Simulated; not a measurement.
Consider the cleavage of the Si–Sn bond: `CC[SiH2][SnH3]` + H–F → `CC[SiH2]F` + `[SnH4]`.

Calculated with an electronic-structure code (gas phase, PBE0-D4/def2-TZVP geometries, no zero-point term in ΔE). CCSD(T)/CBS is the MP2 limit (def2-TZVPP, def2-QZVPP) plus CCSD(T) − MP2 in def2-TZVPP, frozen cores. This one scheme is used for every species. DFT in def2-TZVPP. B3LYP here is the variant with VWN-RPA as its local correlation; programs differ in this. Elements past krypton have def2 core potentials. For Sn outer-core shells are correlated without core-valence functions, which leaves a few kJ/mol of doubt a bond. One conformer a species, not always the lowest.

| level | ΔE (kJ/mol) |
| --- | --- |
| PBE-D4 | -91.5 |
| r2SCAN-D4 | -111.9 |
| PBE0-D4 | -95.6 |
| ωB97M-V | -115.4 |
| PBE | -98.5 |
| B3LYP | -122.6 |
| CCSD(T)/def2-TZVPP | -109.1 |
| HF/def2-QZVPP | -146.6 |

Problem. What does CCSD(T)/CBS give? (Estimate.)

Solution. The program gave: -101.7 kJ/mol. The listed levels differ from it by 10.2, -10.2, 6.1, -13.7, 3.2, -20.9, -7.4, -44.9 kJ/mol.

Largest T1 diagnostic among the species: 0.013.

From PBE to PBE0 (25 % exact exchange), in def2-TZVPP and without D4, ΔE moves by −3.6 kJ/mol. The D4 term adds +11.2 kJ/mol with B3LYP and +6.5 kJ/mol with PBE0; it sums over pairs of atoms, weighted by their polarisabilities, and B3LYP, whose exchange is more repulsive, gets the larger term.

CCSD(T)/CBS has its own doubt, a few kJ/mol and more with outer-core shells, so smaller differences from it don't rank the levels.

Wall times of runs on species here (2 to 14 atoms): PBE0-D4/def2-TZVPP single point (4 runs), 0.15 to 3 s each on 2 threads, plus one NVIDIA H100 GPU for one of the runs; PBE0-D4/def2-TZVP vibrational analysis (3 runs), 1.2 s to 1.7 min each on 2 threads, plus one NVIDIA H100 GPU for one of the runs. The processor was AMD EPYC 7R13 (where recorded). Some hosts and some GPUs were shared, so the times are rough. The program was a development build.
